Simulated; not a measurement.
The same ligand exchange along the group F, Cl, Br.

Computed with an electronic-structure code on PBE0-D4/def2-TZVP structures; ΔE is electronic, products minus reactants. CBS: MP2 limit from def2 TZ/QZ plus the TZ coupled-cluster correction, frozen cores. This one scheme is used for every species. DFT in def2-TZVPP. For Br outer-core shells are correlated without core-valence functions, which leaves a few kJ/mol of doubt a bond. Scalar relativity is left out up to krypton. Each species was taken in one conformer, which may not be the lowest.

```json
{"reaction": "`O[SiH2][SiH2]F` + `O=CO` → `O=CO[SiH2][SiH2]O` + H–F", "ωB97M-V (kJ/mol)": "29", "PBE-D4 (kJ/mol)": "26", "ωB97X-V (kJ/mol)": "32", "r2SCAN-D4 (kJ/mol)": "30"}
{"reaction": "`O[SiH2][SiH2]Cl` + `O=CO` → `O=CO[SiH2][SiH2]O` + HCl", "ωB97M-V (kJ/mol)": "4", "PBE-D4 (kJ/mol)": "10", "ωB97X-V (kJ/mol)": "4", "r2SCAN-D4 (kJ/mol)": "5"}
{"reaction": "`O[SiH2][SiH2]Br` + `O=CO` → `O=CO[SiH2][SiH2]O` + HBr", "ωB97M-V (kJ/mol)": "5", "PBE-D4 (kJ/mol)": "12", "ωB97X-V (kJ/mol)": "4", "r2SCAN-D4 (kJ/mol)": "6"}
```

Question: Give the CCSD(T)/CBS values in the same order. (Best estimate.)

Answer: Computed: 25, 2, 6 kJ/mol.

Largest T1 diagnostic: 0.016, for `O=CO`.

Wall-clock times of runs on species here: PBE0-D4/def2-TZVP vibrational analysis (6 runs), 1.2 s to 2 min each. They ran on 2 to 4 threads of AMD EPYC or AMD EPYC 7R13 (where recorded). Some shared hosts; development build.
